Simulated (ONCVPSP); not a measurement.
## caesium: ONCV pseudisation with LDA (Perdew-Wang 92), scalar-relativistic reference atom.

ONCVPSP 4.0.1 input, shortened (lines: element, Z, core and valence counts, functional; n l f; lmax; l rc ep ncon nbas qcut; lloc lpopt rc5 dvloc0; l nproj debl; icmod fcfact rcfact), LDA (Perdew-Wang 92), scalar-relativistic:

```
  Cs 55.00   11    2  -001012      upf
    1    0    2.00
    2    0    2.00
    2    1    6.00
    3    0    2.00
    3    1    6.00
    3    2   10.00
    4    0    2.00
    4    1    6.00
    4    2   10.00
    5    0    2.00
    5    1    6.00
    5    2    0.50
    6    0    0.50
    2
    0    4.00    0.00    5   10    1.40
    1    4.05    0.17    3    7    2.00
    2    0.80    0.00    4    8   10.40
    4    5    0.60    0.00
    0    2    3.70
    1    2    1.70
    2    2    0.60
    3    5.50    1.30
```

All-electron outer shells of the reference configuration (LDA (PZ), scalar-relativistic, ld1.x):

| shell | level (eV) | outermost node (bohr) | outermost maximum (bohr) |
| --- | --- | --- | --- |
| 5p | -13.61 | 0.89 | 1.76 |
| 6s | -2.26 | 2.10 | 4.68 |
| 5d | -0.54 | 1.06 | 3.46 |

(1) Does the generator finish with these settings?

## Answers

(1) No. ONCVPSP 4.0.1 stopped with "oncvpsp: lschvkbb ERROR 3 2 100": the bound-state solver with the separable projectors failed. The 5d radius of 0.80 bohr lies inside the outermost node of the all-electron wave at 1.06 bohr.

Time and hardware: the ONCVPSP run behind this lasted 3.1 s of wall time on one thread (processor not recorded).
